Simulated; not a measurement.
Reactions of CH8B2N2, SMILES `CBNBN`.

Isolated molecules relaxed with PBE0-D4/def2-TZVP; ΔE leaves out vibrations. CCSD(T)/CBS is the MP2 limit (def2-TZVPP, def2-QZVPP) plus CCSD(T) − MP2 in def2-TZVPP, frozen cores. This one scheme is used for every species. For Se outer-core shells are correlated without core-valence functions, which leaves a few kJ/mol of doubt a bond. Scalar relativity is left out up to krypton. One conformer a species, not always the lowest. Close contacts that the SMILES don't draw, and that count in the energies: Cl···B 2.30 Å in `CBC(C)Cl`.

```json
{"reaction": "`CBNBN` + `C[SiH](N)N` → `CB[SiH](N)N` + `CNBN`", "CCSD(T)/CBS(def2) (kJ/mol)": "244"}
{"reaction": "`CBNBN` + `OCO[SiH2]F` → `NBO[SiH2]F` + `CBNCO`", "CCSD(T)/CBS(def2) (kJ/mol)": "?"}
{"reaction": "`CBNBN` + `[SiH3]C[SiH2][SeH]` → `NB[SiH2][SeH]` + `CBNC[SiH3]`", "CCSD(T)/CBS(def2) (kJ/mol)": "185"}
{"reaction": "`CBNBN` + `CO[SiH](N)F` → `CBO[SiH](N)F` + `CNBN`", "CCSD(T)/CBS(def2) (kJ/mol)": "-33"}
{"reaction": "`CBNBN` + `[SiH3][SeH]` → `NB[Se][SiH3]` + `CBN`", "CCSD(T)/CBS(def2) (kJ/mol)": "14"}
{"reaction": "`CBNBN` + `NC[SiH3]` → `CBNC[SiH3]` + `NBN`", "CCSD(T)/CBS(def2) (kJ/mol)": "-23"}
{"reaction": "`CBNBN` + `[CH3][Al]1[CH2][O]1` → `N[BH][Al]1[CH2][O]1` + `CBNC`", "CCSD(T)/CBS(def2) (kJ/mol)": "?"}
{"reaction": "`CBNBN` + `BN` → `CBBN` + `NBN`", "CCSD(T)/CBS(def2) (kJ/mol)": "?"}
{"reaction": "`CBNBN` + `NC=O` → `NBNC=O` + `CBN`", "CCSD(T)/CBS(def2) (kJ/mol)": "-3"}
{"reaction": "`CBNBN` + `CC(C)Cl` → `CBC(C)Cl` + `CNBN`", "CCSD(T)/CBS(def2) (kJ/mol)": "167"}
```

Problem. Fill in the missing values. (Estimate.)

Solution. Computed: `CBNBN` + `OCO[SiH2]F` → `NBO[SiH2]F` + `CBNCO`: -57.3 kJ/mol; `CBNBN` + `[CH3][Al]1[CH2][O]1` → `N[BH][Al]1[CH2][O]1` + `CBNC`: +171.0 kJ/mol; `CBNBN` + `BN` → `CBBN` + `NBN`: +155.1 kJ/mol.

Largest T1 diagnostic: 0.017, for `N[BH][Al]1[CH2][O]1`.

Wall times of runs on species here (6 to 15 atoms): PBE0-D4/def2-TZVPP single point (26 runs), 0.3 to 5.5 s each on 2 to 4 threads, plus one NVIDIA H100 GPU for one of the runs; CCSD(T)/def2-TZVPP single point (26 runs), 1.8 s to 12 min each on 2 to 4 threads, plus one NVIDIA H100 GPU for one of the runs. They ran on various AMD EPYC, Arm Neoverse and Intel Xeon processors (where recorded). Some hosts and some GPUs were shared with other jobs. The program was a development build.
